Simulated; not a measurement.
Cost and result for the atomization energy of CH$_{5}$AlO$_{2}$Si, SMILES `[OH][Al]1[CH2][SiH]1O` (10 atoms, 10 bonds).

Z-matrix (Å, degrees):
```
C
Al 1 1.950
Si 1 1.896 2 74.2
H 1 1.108 2 95.2 3 -107.2
H 1 1.090 2 140.7 3 124.8
O 2 1.690 1 137.5 3 179.4
O 3 1.652 1 120.8 2 -127.9
H 3 1.495 1 109.1 2 105.1
H 6 0.956 2 124.3 1 -167.4
H 7 0.959 3 116.7 1 -118.9
```

Total charge 0; spin multiplicity 1. Geometry: relaxed with PBE0-D4/def2-TZVP. It is one conformer, not always the lowest. Program: an electronic-structure code. All runs use 4 threads of an Intel Xeon 6975P-C on a shared host. Times are those of one run each, without the atoms' runs, and a repeat can differ threefold. Electronic energies, without spin–orbit coupling; frozen cores. CCSD(T)/CBS adds CCSD(T) − MP2 in def2-TZVPP to the MP2 limit, and its time is that of the two runs behind it. T1 = 0.014. B3LYP takes the VWN-RPA correlation (the form of Gaussian; ORCA's B3LYP/G).

CCSD(T)/CBS is a level of theory with its own doubt, some kJ/mol a heavy atom from the limit and from the frozen cores, so smaller differences don't rank the functionals.

```json
{"level": "BLYP-D4/def2-TZVPP", "functions": "247", "wall time": "1.1 s"}
{"level": "PBE0-D4/def2-TZVPP", "functions": "247", "wall time": "1.5 s"}
{"level": "BHLYP-D4/def2-TZVPP", "functions": "247", "wall time": "1.7 s"}
{"level": "CCSD(T)/def2-SVP", "functions": "103", "wall time": "1.9 s"}
{"level": "r2SCAN-D4/def2-TZVPP (with forces)", "functions": "247", "wall time": "2.1 s"}
{"level": "B3LYP-D4/def2-TZVPP (with forces)", "functions": "247", "wall time": "2.2 s"}
{"level": "r2SCANh-D4/def2-TZVPP", "functions": "247", "wall time": "2.4 s"}
{"level": "PBE-QIDH/def2-TZVPP", "functions": "247", "wall time": "2.8 s"}
{"level": "B97M-V/def2-TZVPP", "functions": "247", "wall time": "3.3 s"}
{"level": "ωB97M-V/def2-TZVPP (with forces)", "functions": "247", "wall time": "5 s"}
{"level": "MP2/def2-QZVPP", "functions": "461", "wall time": "11 s"}
{"level": "CCSD(T)/def2-TZVPP", "functions": "247", "wall time": "30 s"}
{"level": "CCSD(T)/CBS(def2)", "functions": "–", "wall time": "41 s"}
```

(1) What atomization energy does each give, and how far from CCSD(T)/CBS? (Estimate.)

Results:

(1) The program gave:
```
                             level  atomization (kcal/mol)  difference from CCSD(T)/CBS  per bond
                BLYP-D4/def2-TZVPP                   854.0                         -9.4      -0.9
                PBE0-D4/def2-TZVPP                   853.6                         -9.8      -1.0
               BHLYP-D4/def2-TZVPP                   824.6                        -38.8      -3.9
                  CCSD(T)/def2-SVP                   792.6                        -70.8      -7.1
r2SCAN-D4/def2-TZVPP (with forces)                   864.4                          1.0       0.1
 B3LYP-D4/def2-TZVPP (with forces)                   853.3                        -10.1      -1.0
             r2SCANh-D4/def2-TZVPP                   856.8                         -6.6      -0.7
               PBE-QIDH/def2-TZVPP                   850.6                        -12.8      -1.3
                 B97M-V/def2-TZVPP                   864.1                          0.7       0.1
  ωB97M-V/def2-TZVPP (with forces)                   861.5                         -1.9      -0.2
                    MP2/def2-QZVPP                   873.7                         10.3       1.0
                CCSD(T)/def2-TZVPP                   836.2                        -27.2      -2.7
                 CCSD(T)/CBS(def2)                   863.4                          0.0       0.0
```

From PBE to PBE0 (25 % exact exchange), in def2-TZVPP and without D4, the atomization energy moves by −18.3 kcal/mol: exact exchange takes away binding that semilocal exchange gives to molecules. In def2-TZVPP, CCSD(T) changes the Hartree–Fock value by +232.6 kcal/mol (the triples alone add +15.0 kcal/mol) and MP2 changes it by +253.9 kcal/mol; breaking electron pairs costs correlation energy, which Hartree–Fock lacks. At CCSD(T), def2-SVP lies −70.8 kcal/mol from the extrapolated value and def2-TZVPP −27.2 kcal/mol: correlation converges slowly with the basis, and small sets miss more of it in the bonded molecule than in its fragments.
